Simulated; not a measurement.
Exchange energies: the exact (Fock) value of the Kohn-Sham orbitals and density-functional approximations, in hartree. Species: Tc2+ [Kr] 4d5; Am+ [Rn] 5f7 7s1; I2+ [Kr] 4d10 5s2 5p3. Calculated with a radial shooting solver on a logarithmic mesh with Libxc functionals: non-relativistic Kohn-Sham, r2SCAN, spin-polarised, spherical densities, point nucleus; meta-GGA in the generalised Kohn-Sham scheme. Every spin shell is full or empty, so the densities are truly spherical. Functionals are evaluated on that one density, not self-consistently.

functional      Tc2+       Am+       I2+
exact       -124.104  -454.752  -173.416
LDA          -117.63   -438.72   -165.13
B88          -124.10   -454.99   -173.41
PBEsol       -121.09   -447.11   -169.51
RPBE         -123.80   -453.68   -172.96
PW91         -124.05   -454.91   -173.36
OPTX         -125.39   -464.24   -175.62
SOGGA        -121.07   -447.08   -169.49
G96          -124.47   -456.88   -173.98
EV93         -123.85   -452.22   -172.81
TPSS         -123.80   -452.61   -172.85
r2SCAN       -124.00   -453.76   -173.20
MS2          -123.43   -451.68   -172.35
TASK         -121.21   -446.97   -169.57
MVS          -124.17   -454.97   -173.53

Run times: 3 timed runs behind this needed 0.28 to 0.48 s of wall time each, on one thread (processor not recorded).
